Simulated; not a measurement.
Exchange energies: the exact (Fock) value of the Kohn-Sham orbitals and density-functional approximations, as 100 (|E| - |E exact|)/|E exact|, negative where the magnitude is too small. Species: Rh4+ [Kr] 4d5; K+ [Ar]; I2+ [Kr] 4d10 5s2 5p3; Tl2+ [Xe] 4f14 5d10 6s1. Calculated with a radial shooting solver on a logarithmic mesh with Libxc functionals: non-relativistic Kohn-Sham, PBE, spin-polarised, spherical densities, point nucleus. Every spin shell is full or empty, so the densities are truly spherical. Functionals are evaluated on that one density, not self-consistently.

functional           Rh4+        K+       I2+      Tl2+
exact (hartree)  -132.618  -32.5514  -173.382  -351.707
LDA                 -5.15     -7.52     -4.76     -3.78
B88                 -0.02     -0.04     +0.01     +0.06
PBE                 -0.48     -0.57     -0.44     -0.34
revPBE              -0.32     -0.20     -0.30     -0.26
RPBE                -0.26     -0.08     -0.25     -0.23
SOGGA               -2.43     -3.39     -2.25     -1.80
EV93                -0.24     +0.88     -0.34     -0.51
APBE                +0.29     +0.52     +0.28     +0.24
TPSS                -0.28     +0.15     -0.32     -0.43
r2SCAN              -0.10     +0.02     -0.12     -0.18
TASK                -2.29     -2.91     -2.21     -1.80

Time and hardware: 4 timed runs behind this took 0.33 to 0.64 s of wall time each, on one thread (processor not recorded).
